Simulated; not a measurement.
One change: `B/C=N\BO` becomes `B/C=N/C`.

PBE0-D4/def2-TZVP geometries, multiplicity 1. Each molecule was computed in one conformer, which needn't be the lowest.

```json
{"property": "HOMO energy (PBE0/def2-TZVPP) / eV", "`B/C=N\\BO`": "-7.56"}
{"property": "size of the dipole moment (B3LYP/def2-TZVPP) / D", "`B/C=N\\BO`": "1.02"}
{"property": "LUMO energy (PBE/def2-TZVPP) / eV", "`B/C=N\\BO`": "-2.36"}
{"property": "LUMO energy (ωB97M-V/def2-TZVPP) / eV", "`B/C=N\\BO`": "0.93"}
{"property": "LUMO energy (B3LYP/def2-TZVPP) / eV", "`B/C=N\\BO`": "-1.50"}
{"property": "zero-point energy (PBE0-D4/def2-TZVP) / kJ/mol", "`B/C=N\\BO`": "183.2"}
```

(1) Give the same properties after the change, and the shifts. (Best estimate.)

Answers

(1) Computed: 
```
                                        property  `B/C=N/C`  shift
              HOMO energy (PBE0/def2-TZVPP) / eV      -7.42   0.14
size of the dipole moment (B3LYP/def2-TZVPP) / D       1.82   0.80
               LUMO energy (PBE/def2-TZVPP) / eV      -3.49  -1.13
           LUMO energy (ωB97M-V/def2-TZVPP) / eV      -0.40  -1.33
             LUMO energy (B3LYP/def2-TZVPP) / eV      -2.68  -1.18
  zero-point energy (PBE0-D4/def2-TZVP) / kJ/mol      206.9   23.7
```

With PBE0 the HOMO rises by 0.14 eV and the LUMO falls by 1.20 eV, so the gap narrows by about 1.34 eV. PBE moves the HOMO by 0.38 eV and ωB97M-V by -0.02 eV. Dipoles are sizes alone; their direction can turn.

B3LYP here is the variant with VWN-RPA as its local correlation; programs differ in this.

Positive LUMOs are unbound, so they and the gaps depend on the basis.

Wall times of runs on species here (10 atoms): PBE0-D4/def2-TZVPP single point (2 runs), 2 to 3.5 s each; B97M-V/def2-TZVPP single point (2 runs), 7.5 to 12 s each; wB97M-V/def2-TZVPP single point (2 runs), 9 to 14 s each; PBE0-D4/def2-TZVP relaxation (2 runs), 20 to 48 s each; PBE0-D4/def2-TZVP vibrational analysis (2 runs), 92 s to 2.8 min each. They ran on 2 threads of Arm Neoverse V2. The hosts were shared with other jobs. The program was a development build.
